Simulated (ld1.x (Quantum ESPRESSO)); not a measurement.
**boron (B): RRKJ pseudisation with PBE, non-relativistic reference atom.**

The input file (ld1.x (Quantum ESPRESSO) 7.5):

```
&input
   title='B', zed=5., rel=0, dft='PBE', iswitch=3,
   config='[He] 2s1.75 2p1.25 3d-2',
   nld=3, rlderiv=3.70, eminld=-3.0, emaxld=5.0, deld=0.02
 /
 &inputp
   pseudotype=2, tm=.false., rho0=0.005, lloc=-1, rcloc=1.35,
   nlcc=.false.,
   file_pseudopw='B.UPF', file_wfcaegen='ae.wfc', file_wfcncgen='nc.wfc', file_beta='beta', file_chi='chi'
 /
3
2S  1  0   1.75   0.00  1.15  1.15  0.0
2P  2  1   1.25   0.00  3.40  3.40  0.0
3D  3  2  -2.00  -0.10  3.20  3.20  0.0
 &test
   configts(1)='2s1.75 2p1.25'
 /
```

Command:

```bash
ld1.x < B.in > B.out
```

Output (shortened: banner, matrices, multipoles, cross overlaps and the repeated all-electron block are left out):

```
Program LD1 v.7.5
     --------------------------- All-electron run ----------------------------

     B

     atomic number is  5.00
     dft =PBE   lsd =0 sic =0 latt =0  beta=0.20 tr2=1.0E-14
     Exchange-correlation= PBE
                           (   1   4   3   4   0   0   0)
     mesh =1059 r(mesh) = 101.04461 a.u. xmin = -7.00 dx = 0.01250
     1 Ry =  13.60569312 eV

     n l     nl                  e(Ry)          e(Ha)          e(eV)
     1 0     1S 1( 2.00)       -13.2915        -6.6457      -180.8399
     2 0     2S 1( 1.75)        -0.7032        -0.3516        -9.5674
     2 1     2P 1( 1.25)        -0.2741        -0.1371        -3.7294

     final scf error:  2.6E-15 reached in  42 iterations

     Etot =     -49.084283 Ry,     -24.542141 Ha,    -667.825686 eV

     Ekin =      48.887707 Ry,      24.443853 Ha,     665.151137 eV
     Encl =    -113.440575 Ry,     -56.720288 Ha,   -1543.437653 eV
     Eh   =      23.038178 Ry,      11.519089 Ha,     313.450385 eV
     Exc  =      -7.569593 Ry,      -3.784796 Ha,    -102.989555 eV

     normalization and overlap integrals

     s(1S/1S) =  1.000000  <r> =   0.3294  <r2> =    0.1474  r(max) =   0.2103
     s(2S/2S) =  1.000000  <r> =   1.9485  <r2> =    4.5809  r(max) =   1.5152
     s(2P/2P) =  1.000000  <r> =   2.2865  <r2> =    6.7898  r(max) =   1.5731

     ------------------------ End of All-electron run ------------------------

     --------------------- Generating NC pseudopotential ---------------------

      Generating local potential from pseudized AE potential:
      Matching radius rcloc =   1.3500

      Local pseudo, rcloc= 1.337 Estimated cut-off energy=    13.18 Ry

      Wfc   2S  rcut= 1.151  Estimated cut-off energy=       31.40 Ry
      Using 4 Bessel functions for this wfc, rho(0) = 0.005
      This function has    0 nodes for 0 < r <    1.151

      Wfc   2P  rcut= 3.372  Estimated cut-off energy=       15.75 Ry
      This function has    0 nodes for 0 < r <    3.372

      Wfc   3D  rcut= 3.208  Estimated cut-off energy=       21.42 Ry
      This function has    0 nodes for 0 < r <    3.208

     ------------------- End of pseudopotential generation -------------------

     Computing logarithmic derivative in   3.70370
     Computing logarithmic derivative in   3.70370
     Computing the partial wave expansion
     R is outside the sphere for l=    0 j= 0.00
     R is outside the sphere for l=    1 j= 0.00
     R is outside the sphere for l=    2 j= 0.00

     ---------------------- Testing the pseudopotential ----------------------

     B

     atomic number is  5.00   valence charge is  3.00
     dft =PBE   lsd =0 sic =0 latt =0  beta=0.20 tr2=1.0E-14
     mesh =1059 r(mesh) = 101.04461 xmin = -7.00 dx = 0.01250

     n l     nl             e AE (Ry)        e PS (Ry)    De AE-PS (Ry)
     1 0     2S   1( 1.75)       -0.70319       -0.70319        0.00000
     2 1     2P   1( 1.25)       -0.27410       -0.27410        0.00000

     eps = 3.5E-19  iter =  1

     Etot =     -49.084283 Ry,     -24.542141 Ha,    -667.825686 eV
     Etotps =    -5.004234 Ry,      -2.502117 Ha,     -68.086075 eV

     Ekin =       2.469730 Ry,       1.234865 Ha,      33.602388 eV
     Encl =     -10.260495 Ry,      -5.130248 Ha,    -139.601152 eV
     Ehrt =       3.885542 Ry,       1.942771 Ha,      52.865488 eV
     Ecxc =      -1.574458 Ry,      -0.787229 Ha,     -21.421593 eV
     Epseu=       0.475448 Ry,       0.237724 Ha,       6.468795 eV

     ---------------------- End of pseudopotential test ----------------------
```

Generation and configuration tests took about 0.69 s on one core of a shared server CPU.

Transferability test of the new file with ld1.x, input:

```
&input
   title='B', zed=5., rel=0, dft='PBE', iswitch=2,
   config='[He] 2s1.75 2p1.25 3d-2'
 /
 &test
   file_pseudo='B.UPF', nconf=8,
   configts(1)='2s1.75 2p1.25',
   configts(2)='2s2 2p1',
   configts(3)='2s2 2p0',
   configts(4)='2s1 2p0',
   configts(5)='2s2 2p0.5',
   configts(6)='2s0 2p3',
   configts(7)='2s1 2p1',
   configts(8)='2s2 2p1.3'
 /
```

```bash
ld1.x < B.test.in > B.test.out
```

Pseudopotential blocks of its output, shortened (energy terms left out; the distinct warnings before each block abridged to one line each):

```
     ---------------------- Testing the pseudopotential ----------------------

     n l     nl             e AE (Ry)        e PS (Ry)    De AE-PS (Ry)
     1 0     2S   1( 1.75)       -0.70319       -0.70319        0.00000
     2 1     2P   1( 1.25)       -0.27410       -0.27410        0.00000

     eps = 6.9E-15  iter = 20

     Etot =     -49.084283 Ry,     -24.542141 Ha,    -667.825687 eV
     Etotps =    -5.004234 Ry,      -2.502117 Ha,     -68.086076 eV

     ---------------------- End of pseudopotential test ----------------------

          ---------------------- Testing the pseudopotential ----------------------

     n l     nl             e AE (Ry)        e PS (Ry)    De AE-PS (Ry)
     1 0     2S   1( 2.00)       -0.69373       -0.69102       -0.00271
     2 1     2P   1( 1.00)       -0.26525       -0.26374       -0.00151

     eps = 3.2E-15  iter = 19

     Etot =     -49.191483 Ry,     -24.595742 Ha,    -669.284227 eV
     Etotps =    -5.111283 Ry,      -2.555642 Ha,     -69.542554 eV
     dEtot_ae =      -0.107201 Ry
     dEtot_ps =      -0.107049 Ry,   Delta E=      -0.000152 Ry

     ---------------------- End of pseudopotential test ----------------------

          ---------------------- Testing the pseudopotential ----------------------

     n l     nl             e AE (Ry)        e PS (Ry)    De AE-PS (Ry)
     1 0     2S   1( 2.00)       -1.43362       -1.40982       -0.02380  !
     2 1     2P   1( 0.00)       -0.98243       -0.94280       -0.03963  !

     eps = 1.3E-15  iter = 17

     Etot =     -48.587184 Ry,     -24.293592 Ha,    -661.062311 eV
     Etotps =    -4.521965 Ry,      -2.260983 Ha,     -61.524474 eV
     dEtot_ae =       0.497099 Ry
     dEtot_ps =       0.482269 Ry,   Delta E=       0.014830 Ry

     ---------------------- End of pseudopotential test ----------------------

          Warning: n=2, l=1 expected 0 nodes, found 1
     ---------------------- Testing the pseudopotential ----------------------

     n l     nl             e AE (Ry)        e PS (Ry)    De AE-PS (Ry)
     1 0     2S   1( 1.00)       -2.31269       -2.27567       -0.03703  !
     2 1     2P   1( 0.00)       -1.87355       -1.77086       -0.10268  !

     eps = 6.7E-16  iter = 17

     Etot =     -46.719206 Ry,     -23.359603 Ha,    -635.647181 eV
     Etotps =    -2.683763 Ry,      -1.341882 Ha,     -36.514460 eV
     dEtot_ae =       2.365077 Ry
     dEtot_ps =       2.320471 Ry,   Delta E=       0.044606 Ry

     ---------------------- End of pseudopotential test ----------------------

          ---------------------- Testing the pseudopotential ----------------------

     n l     nl             e AE (Ry)        e PS (Ry)    De AE-PS (Ry)
     1 0     2S   1( 2.00)       -1.03816       -1.03013       -0.00803  !
     2 1     2P   1( 0.50)       -0.59458       -0.58240       -0.01219  !

     eps = 6.5E-16  iter = 15

     Etot =     -48.979185 Ry,     -24.489593 Ha,    -666.395763 eV
     Etotps =    -4.901860 Ry,      -2.450930 Ha,     -66.693196 eV
     dEtot_ae =       0.105097 Ry
     dEtot_ps =       0.102375 Ry,   Delta E=       0.002723 Ry

     ---------------------- End of pseudopotential test ----------------------

          ---------------------- Testing the pseudopotential ----------------------

     n l     nl             e AE (Ry)        e PS (Ry)    De AE-PS (Ry)
     1 0     2S   1( 0.00)       -0.75779       -0.77595        0.01816  !
     2 1     2P   1( 3.00)       -0.32646       -0.33704        0.01058  !

     eps = 7.1E-15  iter = 18

     Etot =     -48.330970 Ry,     -24.165485 Ha,    -657.576345 eV
     Etotps =    -4.244085 Ry,      -2.122043 Ha,     -57.743724 eV
     dEtot_ae =       0.753313 Ry
     dEtot_ps =       0.760149 Ry,   Delta E=      -0.006836 Ry

     ---------------------- End of pseudopotential test ----------------------

          ---------------------- Testing the pseudopotential ----------------------

     n l     nl             e AE (Ry)        e PS (Ry)    De AE-PS (Ry)
     1 0     2S   1( 1.00)       -1.43947       -1.44840        0.00893  !
     2 1     2P   1( 1.00)       -0.98915       -0.97909       -0.01006  !

     eps = 7.9E-15  iter = 18

     Etot =     -48.136393 Ry,     -24.068196 Ha,    -654.928989 eV
     Etotps =    -4.053751 Ry,      -2.026875 Ha,     -55.154089 eV
     dEtot_ae =       0.947890 Ry
     dEtot_ps =       0.950484 Ry,   Delta E=      -0.002594 Ry

     ---------------------- End of pseudopotential test ----------------------

          ---------------------- Testing the pseudopotential ----------------------

     n l     nl             e AE (Ry)        e PS (Ry)    De AE-PS (Ry)
     1 0     2S   1( 2.00)       -0.51857       -0.51612       -0.00245
     2 1     2P   1( 1.30)       -0.10171       -0.10166       -0.00005

     eps = 6.9E-15  iter = 21

     Etot =     -49.245788 Ry,     -24.622894 Ha,    -670.023082 eV
     Etotps =    -5.165416 Ry,      -2.582708 Ha,     -70.279071 eV
     dEtot_ae =      -0.161506 Ry
     dEtot_ps =      -0.161182 Ry,   Delta E=      -0.000323 Ry

     ---------------------- End of pseudopotential test ----------------------
```
